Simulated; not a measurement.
Results of a calculation; reference values are marked as such.
Species: Hf3+. Configuration: [Kr] 4d10 4f14 5s2 5p5.5 5d1 6d0.5 (fractional occupations, a model configuration). Code: a radial shooting solver on a logarithmic mesh with Libxc functionals. Model: Dirac Kohn-Sham, PBE, spin-unpolarised, spherical densities, point nucleus; open shells fill j = l - 1/2 first.

Radial electron density D(r) = 4 pi r^2 rho(r):

r (bohr)   D(r) (e/bohr)
0.0008157          5.065
0.001114           8.247
0.001535           13.37
0.002096           20.96
0.002887           32.23
0.003944           47.05
0.005432           65.48
0.007421           83.86
0.01022            97.78
0.01396            101.1
0.01923            94.37
0.02627            89.68
0.03617            102.6
0.04941            125.7
0.06805            126.4
0.09297            104.1
0.128              107.8
0.1749             117.4
0.2409             78.03
0.3291             60.07
0.4532             70.33
0.6191             46.72
0.8526             22.31
1.165              13.09
1.604              5.700
2.191              1.382
3.018             0.2467
4.123             0.1657
5.677            0.09674
7.756            0.01570
10.68          0.0004142

D(r) has 4 maxima, at r = 0.0130, 0.0585, 0.163, 0.435 bohr, and minima at 0.0252, 0.106, 0.309 bohr, inside which lie 2.01, 11.12, 29.83 electrons.

The run behind this took 0.2 s of wall time on one thread (processor not recorded).
